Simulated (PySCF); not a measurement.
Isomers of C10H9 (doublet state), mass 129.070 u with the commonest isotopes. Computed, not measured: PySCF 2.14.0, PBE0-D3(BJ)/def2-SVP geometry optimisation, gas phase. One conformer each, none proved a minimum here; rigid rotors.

Problem. Order these by out-of-plane moment Σ m c² = (Ia + Ib − Ic)/2, largest first.
A. `[CH:1]#[C:2][C:3]1[CH2:4][CH:5]=[CH:6][CH:7]=[C:8]1[CH:9]=[CH2:10]` (doublet state) with C7–C8–C9–C10 -174°
B. `[c]1cccc2c1C=CCC2` [radical]
C. `[CH2:1]=[C:2][C:3](=[CH2:4])[c:5]1[cH:6][cH:7][cH:8][cH:9][cH:10]1` (doublet state) with C2–C3–C5–C6 -5°
D. `[H]/[C:1]=[CH:2]\[C:3](=[CH2:4])[c:5]1[cH:6][cH:7][cH:8][cH:9][cH:10]1` (doublet state) with C1–C2–C3–C4 171°, C2–C3–C5–C6 -50°

Solution. D (37.10 u·Å²), B (3.07 u·Å²), C (2.08 u·Å²), A (1.71 u·Å²).

Problem. Order these by rotational constant B, smallest first.
A. `[c]1cccc2c1C=CCC2` [radical]
B. `[CH2:1]=[C:2][C:3](=[CH2:4])[c:5]1[cH:6][cH:7][cH:8][cH:9][cH:10]1` (doublet state) with C2–C3–C5–C6 -5°
C. `[H]/[C:1]=[CH:2]\[C:3](=[CH2:4])[c:5]1[cH:6][cH:7][cH:8][cH:9][cH:10]1` (doublet state) with C1–C2–C3–C4 171°, C2–C3–C5–C6 -50°
D. `[CH:1]#[C:2][C:3]1[CH2:4][CH:5]=[CH:6][CH:7]=[C:8]1[CH:9]=[CH2:10]` (doublet state) with C7–C8–C9–C10 -174°

Solution. B (939.1 MHz), C (1026 MHz), A (1155 MHz), D (1238 MHz).

Problem. Order these by dipole moment, smallest first.
A. `[c]1cccc2c1C=CCC2` [radical]
B. `[CH2:1]=[C:2][C:3](=[CH2:4])[c:5]1[cH:6][cH:7][cH:8][cH:9][cH:10]1` (doublet state) with C2–C3–C5–C6 -5°
C. `[CH:1]#[C:2][C:3]1[CH2:4][CH:5]=[CH:6][CH:7]=[C:8]1[CH:9]=[CH2:10]` (doublet state) with C7–C8–C9–C10 -174°
D. `[CH:1]#[C:2][C:3]1=[CH:4][CH:5][CH2:6][CH:7]=[C:8]1[CH:9]=[CH2:10]` (doublet state) with C7–C8–C9–C10 -179°

Solution. B (0.19 D), C (0.71 D), D (1.29 D), A (1.52 D).

```tsv
SMILES	point group	Ia (u·Å²)	Ib (u·Å²)	Ic (u·Å²)	κ	μa (D)	μb (D)	μc (D)
[c]1cccc2c1C=CCC2	Cs	164.49	437.65	595.99	-0.72	0.78	1.31	0.00
C#C[C]1CC=CC=C1C=C	near Cs	248.90	408.16	653.64	-0.26	0.61	0.36	0.03
C#CC1=C[CH]CC=C1C=C	–	248.06	412.09	657.08	-0.28	1.25	0.31	0.00
[H]/[C]=C\C(=C)c1ccccc1	C1	196.11	492.41	614.32	-0.77	0.70	0.32	0.10
C=[C]C(=C)c1ccccc1	near Cs	181.98	538.14	715.96	-0.77	0.05	0.18	0.01
```

Cost: 5 timed runs behind this (PBE0-D3(BJ)/def2-SVP geometry optimisation; inputs of 19 atoms) took 3.3 to 4.3 min of wall time each (median 3.7 min), on one thread (processor not recorded).
